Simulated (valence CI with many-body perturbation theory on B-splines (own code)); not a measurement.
Bk⁸⁴⁺: E2, M1 decay

Calculated by valence CI with perturbative core correlation (CI+MBPT): three valence electrons over a frozen Dirac-Fock core [Ne], a basis of 11 s, 11 p, 9 d, 7 f, 5 g, 2 h, 1 i functions for each j, with the one-electron correlation potential Σ1, the two-electron term Σ2, the three-electron term Σ3, Breit, model QED; selected CI, second order for the rest (own B-spline code, finite nucleus).

The last digits are not significant, and no measured levels were compared; by estimate large intervals hold to a few tenths of a per cent, small ones and those within an open d or f shell to about a per cent.

Lines 1 to 10 of 10 in falling wavelength, among levels below 4078.0 eV, chosen from the decays that carry over 1 % of a level's rate. Wavelengths and rates use the calculated energies. Electric multipoles are in the length gauge, E1 and E2 with the static RPA response of the core. S is in atomic units (e²a₀⁴ for E2 and M2, e²a₀⁶ for E3), for M1 in squared Bohr magnetons. Weak lines are less certain than strong ones. Lines between different terms over intervals too small for the method are left out, as are lines whose strength nearly cancels.

Levels are named by their leading jj configuration (3d3/2^4 stands for four electrons in 3d with j = 3/2), which in mixed levels can hold well under half, so a name can repeat and another be missing. Letters in brackets count levels of one name in rising energy.

```tsv
λ vac (Å)	Upper	Lower	Type	A (s⁻¹)	S (a.u.)
9.305	(3s 3p3/2 3d5/2) J=9/2	(3s 3p1/2 3d5/2) J=7/2	M1	1.12e+10	3.35e+00
9.305	(3s 3p3/2 3d5/2) J=9/2	(3s 3p1/2 3d5/2) J=7/2	E2	3.70e+08	2.30e-04
9.269	(3s 3p1/2 3p3/2) J=3/2 [a]	(3s 3p1/2^2) J=1/2	M1	1.18e+10	1.39e+00
9.150	(3s 3p3/2 3d5/2) J=9/2	(3s 3p1/2 3d5/2) J=5/2 [a]	E2	7.05e+08	4.04e-04
9.086	(3s 3p1/2 3p3/2) J=5/2	(3s 3p1/2^2) J=1/2	E2	9.64e+08	3.20e-04
8.958	(3s^2 3p3/2) J=3/2	(3s^2 3p1/2) J=1/2	M1	1.13e+10	1.21e+00
8.958	(3s^2 3p3/2) J=3/2	(3s^2 3p1/2) J=1/2	E2	1.21e+09	2.49e-04
6.431	(3s 3p1/2 3d3/2) J=5/2	(3s^2 3p1/2) J=1/2	E2	3.70e+09	2.18e-04
6.347	(3p1/2^2 3d3/2) J=3/2	(3s 3p1/2^2) J=1/2	E2	5.97e+09	2.20e-04
5.511	(3s 3p1/2 3d5/2) J=5/2 [b]	(3s^2 3p1/2) J=1/2	E2	1.37e+10	3.72e-04
```

Run time: the calculation behind this took 1.7 min on one thread of Arm Neoverse V1. The host was shared with other jobs, which can slow a run.
